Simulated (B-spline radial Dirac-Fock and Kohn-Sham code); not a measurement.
Level of theory: configuration-average Dirac-Fock orbitals; an atomic code on a B-spline grid.

Question: This computed X-ray form factor belongs to an atom or ion in its tabulated ground configuration. Which?

```csv
sin θ/λ (Å⁻¹),f₀
0.1,28.962
0.5,28.084
0.6,27.696
0.7,27.250
1,25.608
1.1,24.980
1.2,24.321
1.4,22.934
4,8.365
```

Answer: Np⁶⁴⁺, with 29 electrons in [Ar] 3d10 4s1. f₀ tends to the number of electrons as s goes to zero, which the first rows give only roughly, and the rate of fall reflects the nuclear charge, 93.

Question: This computed X-ray form factor belongs to an atom or ion in its tabulated ground configuration. Which?

```
sin θ/λ (Å⁻¹)     f₀
         0.12  8.995
         0.14  8.994
         0.22  8.984
         0.48  8.924
         0.58  8.890
         0.87  8.755
         1.06  8.639
         1.58  8.225
         2.88  6.756
```

Answer: Hf⁶³⁺, with 9 electrons in [He] 2s2 2p5. f₀ tends to the number of electrons as s goes to zero, which the first rows give only roughly, and the rate of fall reflects the nuclear charge, 72.

Question: This computed X-ray form factor belongs to an atom or ion in its tabulated ground configuration. Which?

```
sin θ/λ (Å⁻¹)     f₀
         0.03  1.999
         0.04  1.998
         0.14  1.980
         0.18  1.968
         0.33  1.894
          0.4  1.847
         0.49  1.778
          0.6  1.680
         1.67  0.697
```

Answer: N⁵⁺, with 2 electrons in 1s2. f₀ tends to the number of electrons as s goes to zero, which the first rows give only roughly, and the rate of fall reflects the nuclear charge, 7.

Question: This computed X-ray form factor belongs to an atom or ion in its tabulated ground configuration. Which?

```
sin θ/λ (Å⁻¹)     f₀
         0.15  2.999
         0.25  2.997
          0.8  2.967
          0.9  2.959
            1  2.949
          1.1  2.939
            2  2.808
          2.5  2.713
          3.5  2.496
```

Answer: Re⁷²⁺, with 3 electrons in [He] 2s1. f₀ tends to the number of electrons as s goes to zero, which the first rows give only roughly, and the rate of fall reflects the nuclear charge, 75.
